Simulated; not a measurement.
The same redistribution along the group Mg, Zn, Cd.

Computed with an electronic-structure code on PBE0-D4/def2-TZVP structures; ΔE is electronic, products minus reactants. CCSD(T)/CBS is the MP2 limit (def2-TZVPP, def2-QZVPP) plus CCSD(T) − MP2 in def2-TZVPP, frozen cores. DFT in def2-TZVPP. Elements past krypton have def2 core potentials. For Cd, In, Mg outer-core shells are correlated without core-valence functions, which leaves a few kJ/mol of doubt a bond. Scalar relativity is left out up to krypton. Each species was taken in one conformer, which may not be the lowest.

```csv
reaction,CCSD(T)/CBS(def2) (kJ/mol)
`[SiH3][O][Mg][O][SiH3]` + `[F][In]([F])[SH]` → `[F][Mg][O][SiH3]` + `[F][In]([SH])[O][SiH3]`,-12
`[SiH3][O][Zn][O][SiH3]` + `[F][In]([F])[SH]` → `[F][Zn][O][SiH3]` + `[F][In]([SH])[O][SiH3]`,?
`[SiH3][O][Cd][O][SiH3]` + `[F][In]([F])[SH]` → `[F][Cd][O][SiH3]` + `[F][In]([SH])[O][SiH3]`,-1
```

Task: Fill in the missing values. (An estimate is asked.)

Result: The calculation gave: `[SiH3][O][Zn][O][SiH3]` + `[F][In]([F])[SH]` → `[F][Zn][O][SiH3]` + `[F][In]([SH])[O][SiH3]`: -2.0 kJ/mol.

Largest T1 diagnostic: 0.017, for `[F][Zn][O][SiH3]`.

Wall-clock times of runs on species here: PBE0-D4/def2-TZVP vibrational analysis (8 runs), 33 s to 4.4 min each. They ran on 2 to 4 threads of various AMD EPYC and Arm Neoverse processors (where recorded), plus one NVIDIA H100 GPU for 2 of the runs. Some shared hosts and GPUs; development build.
